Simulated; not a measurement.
Polarisabilities and homonuclear dispersion coefficients (atomic units). All-electron calculation, non-relativistic Kohn-Sham, LDA (Slater exchange, Perdew-Wang correlation), spin-polarised, spherical densities, point nucleus; open shells are filled with parallel spins first (spin-orbit coupling, left out, can overturn this in heavy ions). Program: a radial shooting solver on a logarithmic mesh with Libxc functionals. Response by self-consistent Sternheimer equations with the Hartree and adiabatic LDA kernel. For heavy and open-shell atoms this level of theory can miss by tens of per cent. "Uncoupled" leaves out the induced potential. Quadrupole and octupole values are given only where no p, d or f shell is open.

| species | configuration | alpha1 (bohr^3) | alpha1, uncoupled | C6 | recommended alpha1 |
|---|---|---|---|---|---|
| P | [Ne] 3s2 3p3 | 27.91 | 41.96 | 208.0 | 25 +/- 1 |
| Mn | [Ar] 3d5 4s2 | 68.19 | 123.9 | 635.3 | 68 +/- 9 |
| Rf+ | [Rn] 5f14 6d1 7s2 | 80.80 | 162.3 | 964.9 | - |
| O | [He] 2s2 2p4 | 5.995 | 7.154 | 18.13 | 5.3 +/- 0.2 |

Recommended values: Schwerdtfeger and Nagle, table of static dipole polarisabilities (2023 update), measured or computed.

Beside tabulated values, note that relativity, absent from the non-relativistic runs, is large for the heavy elements.

Timing: 4 timed runs behind this took 0.29 to 3.8 s of wall time each, on one thread (processor not recorded).
